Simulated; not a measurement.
All-electron atom: the dubnium ion Db+ in [Rn] 5f14 6d1 7s2 6f1 (not the ground configuration). Calculated with a radial shooting solver on a logarithmic mesh with Libxc functionals: scalar-relativistic Kohn-Sham, exchange-only LDA, spin-polarised, spherical densities, finite nucleus; open shells are filled with parallel spins first (spin-orbit coupling, left out, can overturn this in heavy ions); Fermi nuclear charge, rms radius 5.96 fm (estimated from 0.836 A^(1/3) + 0.57 fm).

X-ray form factor f0, the Fourier transform of the density (f0(0) = 104):

sin(theta)/lambda (1/angstrom)  f0 (electrons)
0.05                                   102.112
0.1                                     98.799
0.15                                    94.628
0.2                                     89.949
0.25                                    85.166
0.3                                     80.468
0.4                                     71.698
0.5                                     64.107
0.6                                     57.780
0.8                                     48.187
1                                       41.327
1.25                                    34.983
1.5                                     29.986
2                                       22.141

Run time: the run behind this needed 0.43 s on one thread (processor not recorded).
